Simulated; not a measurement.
The lowest singlet and triplet of C5H5 (SMILES C1=C[CH+]C=C1); geometries from B3LYP-D3(BJ)/def2-TZVP, each state relaxed from the structure named, with no frequency check.
Singlet at the triplet's geometry (charge 1, multiplicity 1):
```xyz
10

C     -0.48954    -1.08522     0.20640
C     -1.19922     0.10561    -0.10321
C     -0.25162     1.15049    -0.27019
C      1.04371     0.60543    -0.06378
C      0.89667    -0.77631     0.23078
H     -0.92709    -2.05519     0.39089
H     -2.27110     0.20001    -0.19546
H     -0.47653     2.17880    -0.51169
H      1.97659     1.14656    -0.12078
H      1.69813    -1.47019     0.43705
```

```tsv
level	gap E(singlet) − E(triplet), vertical, at the triplet's geometry (kJ/mol)	cost
R-HF/cc-pVDZ	157.2	-
R-SVWN5/def2-TZVPP	90.3	×0.7
U-SVWN5/def2-TZVPP (spin-contaminated)	19.5	×2
R-B3LYP/def2-TZVPP	109.4	×1
U-B3LYP/def2-TZVPP (spin-contaminated)	19.0	×2
U-PBE0/def2-TZVPP (spin-contaminated)	19.2	×7
R-BHLYP/def2-TZVPP	124.9	×2
R-wB97X-V/def2-TZVPP	106.3	×2
R-wB97M-V/def2-TZVPP	100.4	×2
U-wB97M-V/def2-TZVPP (spin-contaminated)	12.7	×10
R-B2PLYP/def2-TZVPP	101.9	×2
U-B2PLYP/def2-TZVPP (spin-contaminated)	30.6	×4
R-MP2/cc-pVTZ	101.4	-
R-CCSD/cc-pVDZ	97.2	-
R-CCSD(T)/cc-pVTZ	84.7	×6*
SA-CASSCF(4,5)/cc-pVDZ	67.4	-
SA-CASSCF(4,5)/cc-pVTZ	66.3	-
FIC-NEVPT4(SD) on SA-CASSCF(4,5)/cc-pVDZ	59.5	-
FIC-MRCISD+Q on SA-CASSCF(4,5)/cc-pVDZ	60.4	-
FIC-MRCISD+Q on SA-CASSCF(4,5)/cc-pVTZ	59.6	-
```

The rows run from 12.7 (U-wB97M-V/def2-TZVPP (spin-contaminated)) to 157.2 kJ/mol (R-HF/cc-pVDZ). The 6 R-functionals in def2-TZVPP without D3 or D4 span 34.6, from R-SVWN5 to R-BHLYP.

A positive gap puts the triplet lower; no zero-point energy. R- takes a restricted singlet. U- takes an unrestricted singlet (broken symmetry where lower, unprojected). The triplet is unrestricted in single-reference levels. Active spaces average the two states.

Correlated levels freeze the cores.

Doubts at one or more of the structures used: a restricted determinant that unrestricted orbitals would lower (R-HF/cc-pVDZ, R-SVWN5/def2-TZVPP, R-B3LYP/def2-TZVPP, R-BHLYP/def2-TZVPP, R-wB97X-V/def2-TZVPP, R-wB97M-V/def2-TZVPP, R-B2PLYP/def2-TZVPP, R-MP2/cc-pVTZ, R-CCSD/cc-pVDZ, R-CCSD(T)/cc-pVTZ).

Programs: an electronic-structure code.

Costs are rough ratios of core time to R-PBE/def2-TZVPP (about 60 s over the structures, on one shared machine); a dash marks a level with no comparable run of its own. A star marks coupled-cluster runs past 200 virtual orbitals, where the program's memory plan changes under this machine's limit, so their costs aren't comparable with smaller runs.
